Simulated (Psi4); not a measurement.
The aim was a calculation of C₂H₅O, doublet, at a GFN2-xTB geometry with WB97X/3-21G (Psi4).

Here is a job for Psi4.
```
memory 2 GB

molecule {
0 2
C     1.23502532    0.24455616    0.01838295
C    -0.02845231   -0.48036327    0.20825019
O    -1.17010918    0.18511102   -0.27092783
H     1.25698436    1.18291950   -0.49910586
H     2.15143949   -0.18706696    0.36554836
H    -0.01490920   -1.44991849   -0.31657984
H    -0.16026187   -0.72702926    1.28348887
H    -1.11181731    1.11504965   -0.02572778
}

set {
  basis 3-21g
  reference uks
}

single_point('wb97x')
print_variables()
```

What the program printed (banner, timings and long lists left out):

```
Traceback (most recent call last):
  File "psi4", line 375, in <module>
  File "<string>", line 29, in <module>

NameError: name 'single_point' is not defined

Printing out the relevant lines from the Psithon --> Python processed input file:
    H    -1.11181731    1.11504965   -0.02572778
    """)
    core.IO.set_default_namespace("")
    core.set_global_option("BASIS", "3-21g")
    core.set_global_option("REFERENCE", "uks")
--> single_point('wb97x')
    print_variables()

!-------------------------------------!
!                                     !
!  name 'single_point' is not defined !
!                                     !
!-------------------------------------!
```

### Question
Diagnose this run.

### Answer
The driver's name is misspelt. The program stops before any SCF cycle: `NameError: name 'single_point' is not defined`. Mend: energy(...).
```diff
-single_point('wb97x')
+energy('wb97x')
 print_variables()
```
The mended run converges to -153.45920 Eh.
